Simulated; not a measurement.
C₂H₁₀AlAs, singlet: a nudged elastic band.

The input file, in.yaml:

```yaml
crystal:
  periodic: [false, false, false]
  atoms:
    - {symbol: Al, position_ang: [-0.893426, 0.973651, 0.088433]}
    - {symbol: C, position_ang: [0.774685, 0.473331, 1.007756]}
    - {symbol: C, position_ang: [0.885335, -0.970197, 1.492057]}
    - {symbol: H, position_ang: [-0.960914, 2.321487, -0.757530]}
    - {symbol: H, position_ang: [-2.248261, 0.215142, 0.453861]}
    - {symbol: H, position_ang: [-0.173359, -0.663028, -1.246980]}
    - {symbol: As, position_ang: [-0.681875, -0.734884, -2.695935]}
    - {symbol: H, position_ang: [1.631480, 0.737840, 0.376852]}
    - {symbol: H, position_ang: [0.842406, 1.157194, 1.867509]}
    - {symbol: H, position_ang: [0.891203, -1.678373, 0.657278]}
    - {symbol: H, position_ang: [0.041889, -1.246508, 2.130755]}
    - {symbol: H, position_ang: [1.800279, -1.149063, 2.065549]}
    - {symbol: H, position_ang: [-1.959208, 0.021360, -2.363275]}
    - {symbol: H, position_ang: [0.049665, 0.542047, -3.076331]}
basis:
  gaussian: {orbitals: def2-SVP}
hamiltonian: {xc: pbe0, dispersion: d4}
neb:
  images: 1
  climbing: true
  max_iterations: 30
  initial_path: idpp
  final_atoms:
    - {symbol: Al, position_ang: [-1.135711, 1.023278, -0.660139]}
    - {symbol: C, position_ang: [1.107100, 0.177698, 0.830503]}
    - {symbol: C, position_ang: [0.929495, -1.127977, 1.580394]}
    - {symbol: H, position_ang: [-0.609119, 2.520130, -0.643970]}
    - {symbol: H, position_ang: [-1.998247, 0.445443, 0.541100]}
    - {symbol: H, position_ang: [0.891771, 0.038070, -0.242774]}
    - {symbol: As, position_ang: [-0.887848, -0.320098, -2.687170]}
    - {symbol: H, position_ang: [2.134141, 0.547983, 0.860006]}
    - {symbol: H, position_ang: [0.481168, 0.971475, 1.252555]}
    - {symbol: H, position_ang: [1.554994, -1.915543, 1.156046]}
    - {symbol: H, position_ang: [-0.107958, -1.466365, 1.543439]}
    - {symbol: H, position_ang: [1.203295, -1.012966, 2.630986]}
    - {symbol: H, position_ang: [-2.341766, -0.763087, -2.601456]}
    - {symbol: H, position_ang: [-1.221413, 0.881958, -3.559520]}
```

Run by:

```bash
dft run in.yaml --threads 8 --pin off --events-out ev --progress --plain --max-ram 19148MiB
```

The run's output:

```
Functional definition: PBE0
  name "PBE0"
  cite "Adamo & Barone, J. Chem. Phys. 110, 6158 (1999) doi:10.1063/1.478522"
  cite "Perdew, Burke & Ernzerhof, Phys. Rev. Lett. 77, 3865 (1996) doi:10.1103/PhysRevLett.77.3865"
  parent pbe
  parameter a = 0.25
  parameter kappa = 0.804
  parameter beta = 0.06672455060314922
  exchange = (1 - a)*pbe_x(kappa = kappa, mu = beta*pi^2/3) + a*exact_x
  correlation = pbe_c(beta = beta)
1388 factors; integrals over basis functions are off by at most 3.1e-4 eV
mean field evaluation 1: about -69643.6297 eV, gradient 5.0e1 eV
mean field evaluation 2: about -69639.2595 eV, gradient 6.2e1 eV
mean field evaluation 4: about -69649.9362 eV, gradient 2.0e0 eV
mean field evaluation 8: about -69649.9621 eV, gradient 5.5e-2 eV
mean field evaluation 16: about -69649.9621 eV, gradient 7.9e-5 eV
mean field -69649.96213109 eV, -2559.5888978774 hartree, gradient 7.9e-5 eV, S^2 0.000000; 0 other end points of the search recorded, 0 dependent functions left out
the calculation of the forces begins
reference -69649.96216276 eV, -2559.5888990413 hartree; 34, 34 occupied and 94, 94 virtual orbitals, 1388 factors
1388 factors; integrals over basis functions are off by at most 1.1e-3 eV
mean field evaluation 32: about -69650.7587 eV, gradient 2.5e-5 eV
mean field -69650.75870687 eV, -2559.6181714975 hartree, gradient 2.5e-5 eV, S^2 0.000000; 0 other end points of the search recorded, 0 dependent functions left out
the calculation of the forces begins
reference -69650.75874040 eV, -2559.6181727297 hartree; 34, 34 occupied and 94, 94 virtual orbitals, 1388 factors
WARN: NEB end point (image 0): max|allowed force component| = 2.755e-1 eV/Å (the criterion of neb.relax_end_points is 1.000e-2). That is over neb.f_tol: it is no minimum, so the barrier can be far off. Relax it first
WARN: NEB end point (image 2): max|allowed force component| = 2.913e-1 eV/Å (the criterion of neb.relax_end_points is 1.000e-2). That is over neb.f_tol: it is no minimum, so the barrier can be far off. Relax it first
1388 factors; integrals over basis functions are off by at most 4.8e-4 eV
mean field -69647.85844881 eV, -2559.5115889798 hartree, gradient 2.6e-5 eV, S^2 0.000000; 0 other end points of the search recorded, 0 dependent functions left out
the calculation of the forces begins
reference -69647.85848154 eV, -2559.5115901826 hartree; 34, 34 occupied and 94, 94 virtual orbitals, 1388 factors
NEB iter   1: max|band force component| = 1.971e0 eV/Å  barrier→ = 2.0890 eV  barrier← = 2.8704 eV  Δτ_max = 0.1992 Å  (73 SCF iters)
NEB iter   2: max|band force component| = 1.168e0 eV/Å  barrier→ = 1.1565 eV  barrier← = 1.9379 eV  Δτ_max = 0.2000 Å  (29 SCF iters)
NEB iter   3: max|band force component| = 1.895e0 eV/Å  barrier→ = 0.9703 eV  barrier← = 1.7517 eV  Δτ_max = 0.0995 Å  (29 SCF iters)
NEB iter   4: max|band force component| = 8.801e-1 eV/Å  barrier→ = 0.7472 eV  barrier← = 1.5286 eV  Δτ_max = 0.2000 Å  (28 SCF iters)
NEB iter   5: max|band force component| = 1.007e0 eV/Å  barrier→ = 0.2790 eV  barrier← = 1.0604 eV  Δτ_max = 0.0997 Å  (27 SCF iters)
NEB iter   6: max|band force component| = 7.867e-1 eV/Å  barrier→ = 0.0000 eV  barrier← = 0.7814 eV  Δτ_max = 0.0990 Å  (27 SCF iters)
NEB iter   7: max|band force component| = 6.999e-1 eV/Å  barrier→ = -0.2340 eV  barrier← = 0.5474 eV  CI = image 1  Δτ_max = 0.2000 Å  (27 SCF iters)
NEB iter   8: max|band force component| = 8.994e-1 eV/Å  barrier→ = 0.3205 eV  barrier← = 1.1019 eV  CI = image 1  Δτ_max = 0.1000 Å  (26 SCF iters)
NEB iter   9: max|band force component| = 8.295e-1 eV/Å  barrier→ = 0.4044 eV  barrier← = 1.1858 eV  CI = image 1  Δτ_max = 0.2000 Å  (24 SCF iters)
NEB iter  10: max|band force component| = 7.697e-1 eV/Å  barrier→ = 0.6168 eV  barrier← = 1.3983 eV  CI = image 1  Δτ_max = 0.1993 Å  (27 SCF iters)
NEB iter  11: max|band force component| = 6.372e-1 eV/Å  barrier→ = 0.7616 eV  barrier← = 1.5430 eV  CI = image 1  Δτ_max = 0.1848 Å  (27 SCF iters)
NEB iter  12: max|band force component| = 4.336e-1 eV/Å  barrier→ = 0.8256 eV  barrier← = 1.6070 eV  CI = image 1  Δτ_max = 0.1509 Å  (28 SCF iters)
NEB iter  13: max|band force component| = 3.141e-1 eV/Å  barrier→ = 0.7830 eV  barrier← = 1.5644 eV  CI = image 1  Δτ_max = 0.0291 Å  (25 SCF iters)
NEB iter  14: max|band force component| = 2.056e-1 eV/Å  barrier→ = 0.7757 eV  barrier← = 1.5571 eV  CI = image 1  Δτ_max = 0.0475 Å  (25 SCF iters)
NEB iter  15: max|band force component| = 1.309e-1 eV/Å  barrier→ = 0.7700 eV  barrier← = 1.5514 eV  CI = image 1  Δτ_max = 0.0260 Å  (24 SCF iters)
NEB iter  16: max|band force component| = 1.387e-1 eV/Å  barrier→ = 0.7689 eV  barrier← = 1.5503 eV  CI = image 1  Δτ_max = 0.0130 Å  (25 SCF iters)
NEB iter  17: max|band force component| = 8.364e-2 eV/Å  barrier→ = 0.7676 eV  barrier← = 1.5490 eV  CI = image 1  Δτ_max = 0.0260 Å  (22 SCF iters)
NEB iter  18: max|band force component| = 4.964e-2 eV/Å  barrier→ = 0.7663 eV  barrier← = 1.5477 eV  CI = image 1  CI's point: of a kind that is not told: the force calls were inconclusive, a negative curvature could not be distinguished from the path's own, the only one lies far off the path, or fixed occupations may fill a level only in part  Δτ_max = 0.0000 Å  (558 SCF iters)
Total energy: -69649.43786998 eV, -2559.5696316373 hartree
Atom 0 at    -0.930573     1.101073    -0.035967 Å, force     0.011460    -0.002844     0.007005 eV/Å
Atom 1 at     0.843192     0.199445     0.682311 Å, force    -0.052314    -0.000440     0.008880 eV/Å
Atom 2 at     0.806993    -1.212744     1.245181 Å, force     0.018481    -0.002325     0.020109 eV/Å
Atom 3 at    -0.678620     2.593810    -0.494362 Å, force     0.000805    -0.002866    -0.007291 eV/Å
Atom 4 at    -2.153659     0.510331     0.778905 Å, force    -0.001290     0.005293    -0.001486 eV/Å
Atom 5 at     0.113674    -0.097233    -0.646832 Å, force    -0.011619    -0.002608    -0.024801 eV/Å
Atom 6 at    -0.767220    -0.526152    -2.234932 Å, force     0.024052    -0.015394    -0.009859 eV/Å
Atom 7 at     1.774863     0.411765     0.133718 Å, force     0.020173     0.001762    -0.012944 eV/Å
Atom 8 at     0.827632     0.944627     1.504604 Å, force     0.017861     0.003003     0.021162 eV/Å
Atom 9 at     0.764055    -1.966184     0.440127 Å, force     0.000582     0.005733     0.000356 eV/Å
Atom 10 at    -0.079669    -1.370693     1.879170 Å, force     0.011091     0.007008    -0.012207 eV/Å
Atom 11 at     1.697949    -1.438282     1.853431 Å, force    -0.026277    -0.004703    -0.008953 eV/Å
Atom 12 at    -2.104379     0.211037    -2.135305 Å, force    -0.002263    -0.003022     0.015287 eV/Å
Atom 13 at    -0.114339     0.639199    -2.970049 Å, force    -0.010740     0.011403     0.004744 eV/Å
Dipole moment:     0.248181    -0.014706     0.145934 e Å

[the SCF lines of later steps are left out]
```

Hardware: 8 CPU threads of an Arm Neoverse V1, shared host. Wall time 48 s; peak host memory 0.66 GiB.


The run ended normally. One image cannot map a path; it gives at best a single point between the ends.